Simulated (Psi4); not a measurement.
isobutane (C4H10), singlet (typed; the unrestricted solution is spin-contaminated), geometry from GFN2-xTB, with bond 10-7 at 3.0 times its length.

The Psi4 input:
```
memory 2 GB

molecule {
0 1
C    -0.00195152   -0.00061004    0.38481069
H    -0.00751045   -0.00234774    1.48094753
C    -0.00123091    1.44790471   -0.09715431
H     0.00424357    1.48409224   -1.18472901
H    -0.88573890    1.97154531    0.25886234
H     0.87836999    1.97364557    0.26781215
C     1.25514309   -0.72222321   -0.09422305
H     1.29052529   -0.73769513   -1.18172798
H     2.14862954   -0.22046678    0.27077580
H     1.29493251   -3.80344689    0.98011073
C    -1.25239927   -0.72520857   -0.10694449
H    -1.27670860   -0.74075155   -1.19475225
H    -1.26684969   -1.75231611    0.25102616
H    -2.15073527   -0.22558539    0.24896396
}

set {
  basis 3-21g
  reference uhf
  stability_analysis follow
  scf_type pk
}

energy('scf')
print_variables()
```

Problem. Estimate the nuclear repulsion energy that HF/3-21G run with Psi4 1.11 returns for this input.

Solution. 131.1742 Eh

Problem. Predict the dipole moment from HF/3-21G.

Solution. 0.66 D

Problem. Give the number of basis functions at the level HF/3-21G.

Solution. 56
